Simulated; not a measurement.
A geometry optimisation was started from the structure below. C2H8Al2, drawn as [CH3][Al]([CH3])[AlH2].

```xyz
12

C     -0.4492     1.9250     0.2246
Al     2.3773    -0.7133    -0.1201
C     -1.4512    -1.3547    -0.1285
Al     0.0011    -0.0003    -0.0001
H     -0.0378     2.5016    -0.6291
H     -0.0077     2.2985     1.1711
H     -1.5516     2.0450     0.2565
H      3.5418     0.3746    -0.0169
H      2.7374    -2.2587    -0.3004
H     -1.3472    -2.0860     0.6991
H     -1.3772    -1.8830    -1.1011
H     -2.4356    -0.8486    -0.0550
```
Charge 0, spin multiplicity 1.

**Question.** What does the optimisation end at, by PBE/def2-TZVP, restricted as run?

**Answer.** After 5 energy evaluations the energy has fallen by 3.13 kcal/mol and the intended bonds are there. The end point (C2v): saddle of order 2 or more (94i, 41i, 27i cm⁻¹; values under 40i may be noise). The lowest imaginary mode moves mainly H8, H9. The symmetry of the start probably held the run here.
Displaced along the imaginary mode, the structure relaxes by a further 1.32 kcal/mol and now the bonds are those of the previous point (now against before: another conformation, C–Al–Al–H torsions 89/91° against 0/180°). The end point (C2): very flat minimum (lowest mode 11 cm⁻¹; its symmetry is not resolved).

Final geometry:
```xyz
12

C     -0.4993     1.8379     0.5407
Al     2.4953    -0.7488    -0.1266
C     -1.4743    -1.2457    -0.4406
Al    -0.0025     0.0007     0.0004
H     -0.6033     2.4641    -0.3634
H      0.2447     2.3310     1.1831
H     -1.4728     1.8629     1.0554
H      3.3925    -0.5820    -1.4538
H      3.2725    -1.4179     1.1154
H     -1.8238    -1.7334     0.4871
H     -1.1861    -2.0508    -1.1320
H     -2.3428    -0.7179    -0.8656
```

Another start of this set ends 3.84 kcal/mol lower at this level ([CH3][AlH][CH2][AlH2]; C1). Bonds are judged by distance (1.2 times the sum of covalent radii, 1.32 for bridging hydrogen, 1.5 where pieces are held stiffly; atoms across a flat four-ring of two O, N, S or halogen bridges, and doubly bridged s-block atoms, are not joined).
